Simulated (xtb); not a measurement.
The aim was a calculation of CS$_{2}$ (SMILES S=C=S), singlet, at a GFN2-xTB geometry, atoms displaced at random by about 0.06 Å a coordinate with GFN2-xTB run with xtb.

xtb was given this input:
```
$ xtb mol.xyz --gfn 2 --chrg 0 --uhf 0 --opt --alpb css2 --json

# file mol.xyz
3

S      0.00219065    -0.03513172    -1.57695338
C     -0.02994286     0.12617483    -0.06745383
S      0.10947154     0.00923791     1.50505837
```

Output, abridged:

```
   ID    Z sym.   atoms
    1   16 S      1, 3
    2    6 C      2

           -------------------------------------------------
          |                Calculation Setup                |
           -------------------------------------------------

########################################################################
[ERROR] Program stopped due to fatal error
-2- Could not setup defaults
-1- solv_model_loadInternalParam: solvent: 'css2' is not parametrized
########################################################################
```

### Question
What went wrong, and how is it mended?

### Answer
The solvent name is misspelt. The program stops before any SCF cycle: `-1- solv_model_loadInternalParam: solvent: 'css2' is not parametrized`. Mend: a solvent from the ALPB list, or none as in the mended run.
```diff
-$ xtb mol.xyz --gfn 2 --chrg 0 --uhf 0 --opt --alpb css2 --json
+$ xtb mol.xyz --gfn 2 --chrg 0 --uhf 0 --opt --json
```
The mended run converges to -8.61084 Eh.
